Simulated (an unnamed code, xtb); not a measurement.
One start, two levels: [Si(Me)2]+ (intended: bonds 6 C–H, 2 C–Si), all coordinates scaled by 0.88.

```xyz
9

Si     0.3419     0.7263     0.7697
C     -1.1493     0.6020    -0.0321
H     -1.8641     0.5378     0.6035
H     -1.2174    -0.1517    -0.6234
H     -1.3141     1.3922    -0.5492
C      1.1692    -0.5775     0.0701
H      1.4017    -0.3806    -0.8404
H      0.6465    -1.3826     0.0662
H      1.9858    -0.7658     0.5355
```
Charge +1, spin multiplicity 2.

With GFN2-xTB in xtb 6.7.1 the first stationary point (minimum) lies 95.3 kcal/mol below the start; the intended bonds are there; point group C2.

Q: What does PBE0/def2-TZVP, unrestricted (unnamed code) give from the same start?

A: The same connectivity: the first stationary point (minimum) lies 80.0 kcal/mol below the start; the intended bonds are there; point group C2.
Distances (Å): Si1–C2 1.833, Si1–C6 1.833, C2–H3 1.090, C2–H4 1.097, C2–H5 1.101, C6–H7 1.097, C6–H8 1.101, C6–H9 1.090; angles (°): C2–Si1–C6 121.1, Si1–C2–H3 113.1, Si1–C2–H4 109.1, Si1–C2–H5 106.7, H3–C2–H4 110.7, H3–C2–H5 108.9, H4–C2–H5 108.0, Si1–C6–H7 109.2, Si1–C6–H8 106.7, Si1–C6–H9 113.1, H7–C6–H8 108.0, H7–C6–H9 110.8, H8–C6–H9 108.8. GFN2-xTB: This xTB method has no spin polarisation; the multiplicity only sets the occupations.
PBE0: <S²> = 0.75. Bonds are judged by distance (1.2 times the sum of covalent radii, 1.32 for bridging hydrogen, 1.5 where pieces are held stiffly; atoms across a flat four-ring of two O, N, S or halogen bridges, and doubly bridged s-block atoms, are not joined).
